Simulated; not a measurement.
One change: `B[SiH2]C=N` becomes `N=C[SiH2][SeH]`.

PBE0-D4/def2-TZVP geometries, multiplicity 1. Each molecule was computed in one conformer, which needn't be the lowest.

Scalar relativity is left out up to krypton.

| property | `B[SiH2]C=N` |
| --- | --- |
| size of the dipole moment (ωB97M-V/def2-TZVPP) / D | 2.00 |
| size of the dipole moment (PBE/def2-TZVPP) / D | 1.58 |
| LUMO energy (PBE/def2-TZVPP) / eV | -3.64 |
| LUMO energy (ωB97M-V/def2-TZVPP) / eV | -0.73 |
| HOMO–LUMO gap (B3LYP/def2-TZVPP) / eV | 4.12 |
| HOMO energy (B3LYP/def2-TZVPP) / eV | -7.00 |

Give the same properties after the change, and the shifts. (Best estimate.)

The program gave:
| property | `N=C[SiH2][SeH]` | shift |
| --- | --- | --- |
| size of the dipole moment (ωB97M-V/def2-TZVPP) / D | 1.59 | -0.41 |
| size of the dipole moment (PBE/def2-TZVPP) / D | 1.49 | -0.09 |
| LUMO energy (PBE/def2-TZVPP) / eV | -2.31 | 1.33 |
| LUMO energy (ωB97M-V/def2-TZVPP) / eV | 0.85 | 1.58 |
| HOMO–LUMO gap (B3LYP/def2-TZVPP) / eV | 5.38 | 1.26 |
| HOMO energy (B3LYP/def2-TZVPP) / eV | -6.87 | 0.13 |

With PBE0 the HOMO rises by 0.11 eV and the LUMO rises by 1.40 eV, so the gap widens by about 1.29 eV. PBE moves the HOMO by -0.01 eV and ωB97M-V by 0.23 eV. Dipoles are sizes alone; their direction can turn.

B3LYP here is the variant with VWN-RPA as its local correlation; programs differ in this.

Spin–orbit coupling is left out; it splits and shifts lone-pair levels of the heavy atoms by tenths of an eV.

Positive LUMOs are unbound, so they and the gaps depend on the basis.

Wall times of runs on species here (9 to 10 atoms): PBE0-D4/def2-TZVPP single point (2 runs), 2.6 s each on 2 to 4 threads; B97M-V/def2-TZVPP single point, 10 s on 2 threads; wB97M-V/def2-TZVPP single point (2 runs), 11 s each on 2 to 4 threads; PBE0-D4/def2-TZVP relaxation (2 runs), 36 to 77 s each on 2 to 4 threads; PBE0-D4/def2-TZVP vibrational analysis, 2 min on 2 threads. They ran on Arm Neoverse V1 or Arm Neoverse V2. The hosts were shared, and the program was a development build.
